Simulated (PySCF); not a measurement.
A GIAO shielding run with PySCF 2.14.0 with density-fitted response routines (density fitting, non-relativistic, gas phase) on SMILES [SiH3]CN(C)[Si@H](F)C#C[SiH3], C₄H₁₂FNSi₃:

```
$ OMP_NUM_THREADS=1 python probes_run.py task.json out

{"job": {"kind": "nmr", "xc": "PBE0", "basis": "pcSseg-1"}, "charge": 0, "multiplicity": 1}
C     -0.644228    -1.032391     0.934926
N     -0.800701    -0.260215    -0.270602
C     -2.084468    -0.455009    -0.917640
Si    -3.610116     0.173045     0.052253
Si     0.131219     1.149346    -0.541772
F     -0.025988     1.467787    -2.116429
C      1.882709     0.706618    -0.158511
C      3.030459     0.430288     0.107650
Si     4.782390    -0.007068     0.507514
H      0.380071    -0.946271     1.291507
H     -0.858948    -2.084333     0.727951
H     -1.322304    -0.694352     1.728119
H     -2.197253    -1.526526    -1.127752
H     -2.045868     0.048015    -1.884869
H     -3.322683     1.502198     0.595374
H     -4.737299     0.225637    -0.877669
H     -3.935623    -0.738365     1.153408
H     -0.270800     2.404606     0.092876
H      5.559776     1.233458     0.564018
H      4.787902    -0.679883     1.810726
H      5.292834    -0.899642    -0.535347
```

Hardware: 1 thread of an Arm Neoverse N1, shared host. The job also computes population analyses, field gradients.

(1) How large is the calculation?

(2) How long does it take, and how much memory does it need?

Results:

(1) 94 electrons, 234 basis functions and 1280 auxiliary functions.

(2) 97 s of wall time, with 13 SCF cycles and 5 response iterations; peak memory 1.1 GiB. Times on a shared host scatter by some tens of per cent.
